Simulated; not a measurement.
Species: Ni2+. Configuration: [Ar] 3d8 (the NIST ground configuration).

Calculated with a radial shooting solver on a logarithmic mesh with Libxc functionals: non-relativistic Kohn-Sham, HCTH/407, spin-polarised, spherical densities, point nucleus; open shells are filled with parallel spins first.

Energy parts (eV):
total: -41035.903
kinetic: 41000.556
electron-nucleus: -97450.797
Hartree: 17140.023
exchange-correlation: -1725.685

Orbitals (lengths in bohr, moments of r in powers of bohr; r(max) is where P^2 peaks; r(90%) holds 90 % of the orbital's charge):
orbital  occ.  eigenvalue (eV)   r(max)   <1/r>  r(90%)
1s up       1        -8137.677  0.03617   27.49  0.0977
1s down     1        -8137.676  0.03617   27.49  0.0977
2s up       1        -984.1611   0.2077   5.949   0.384
2s down     1        -982.8218   0.2076   5.956   0.384
2p up       3        -862.6271   0.1661   5.910   0.354
2p down     3        -861.6538   0.1660   5.916   0.353
3s up       1        -129.4219   0.6476   1.887    1.12
3s down     1        -126.8426   0.6482   1.881    1.12
3p up       3         -92.1403   0.6499   1.762    1.20
3p down     3         -89.5708   0.6511   1.754    1.21
3d up       5         -30.1481   0.6254   1.413    1.62
3d down     3         -27.7373   0.6309   1.386    1.69
4s up       0         -21.4261    2.052  0.5472    3.49
4s down     0         -21.2002    2.123  0.5327    3.53
4p up       0         -15.0362    2.469  0.4537    4.15
4p down     0         -15.0156    2.513  0.4458    4.17

The highest occupied level is 3d down at -27.737 eV. The density falls to 0.001 e/bohr^3 at r = 2.95 bohr. Virial ratio -V/T = 2.00086. Spin moment in Bohr magnetons: 2. For comparison, the ionisation energy in NIST's Atomic Spectra Database is 35.19 eV (measured). In exact Kohn-Sham theory the highest level is minus the ionisation energy, but local and semilocal functionals leave it too shallow, through self-interaction and a potential that decays too fast; potentials with the right tail come closer. The electron density at the nucleus is 1.49e+04 e/bohr^3.

The run behind this took 0.31 s of wall time on one thread (processor not recorded).
